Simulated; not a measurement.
Reactions of `COCC[SiH3]`.

Calculated with an electronic-structure code (gas phase, PBE0-D4/def2-TZVP geometries, no zero-point term in ΔE). CCSD(T)/CBS adds triple-zeta CCSD(T) − MP2 to the extrapolated MP2 energy (def2 sets, frozen cores). This one scheme is used for every species. DFT in def2-TZVPP. Triplets are unrestricted, without spin–orbit coupling. def2 core potentials past Kr. For Cd, Ga, Te outer-core shells are correlated without core-valence functions, which leaves a few kJ/mol of doubt a bond. Scalar relativity is left out up to krypton. One conformer a species, not always the lowest.

| reaction | PBE-D4 (kJ/mol) | ωB97M-V (kJ/mol) | CCSD(T)/CBS(def2) (kJ/mol) |
| --- | --- | --- | --- |
| `COCC[SiH3]` + `[OH][Cd][Cl]` → `[SiH3][O][Cd][Cl]` + `CCOC` | -96 | -113 | -113 |
| `COCC[SiH3]` + `[BH2][GaH2]` → `[SiH3][BH][GaH2]` + `CCOC` | -15 | 1 | -4 |
| `COCC[SiH3]` + NH₃ → `COCCN` + SiH₄ | 67 | 68 | 71 |
| `COCC[SiH3]` + `O[SiH3]` → `[SiH3]CO[SiH3]` + `COC` | 72 | 74 | 78 |
| `COCC[SiH3]` + `CC#CS` → `CC#CS[SiH3]` + `CCOC` | -68 | -65 | -68 |
| `COCC[SiH3]` + HCl → `[SiH3]CCCl` + CH₃OH | -9 | -6 | -9 |
| `COCC[SiH3]` + `OC[SiH2]Cl` → `[SiH3]OC[SiH2]Cl` + `CCOC` | -80 | -93 | -95 |
| `COCC[SiH3]` → `[CH2]` (triplet) + `OCC[SiH3]` | 406 | 401 | 396 |
| `COCC[SiH3]` + `[SiH3][TeH]` → `[SiH3]C[Te][SiH3]` + `COC` | -2 | 3 | -5 |
| `COCC[SiH3]` → `C[SiH](C)CO` | -100 | -101 | -100 |

Largest T1 diagnostic: 0.015, for `[OH][Cd][Cl]`.

Wall times of runs on species here (2 to 15 atoms): PBE-D4/def2-TZVPP single point (24 runs), 0.25 to 6 s each; B97M-V/def2-TZVPP single point (21 runs), 0.7 to 18 s each; PBE0-D4/def2-TZVP relaxation (24 runs), 0.65 s to 2.7 min each; CCSD(T)/def2-TZVPP single point (24 runs), 0.25 s to 18 min each. They ran on 2 to 4 threads of various AMD EPYC, Arm Neoverse and Intel Xeon processors (where recorded). Some hosts were shared with other jobs. The program was a development build.
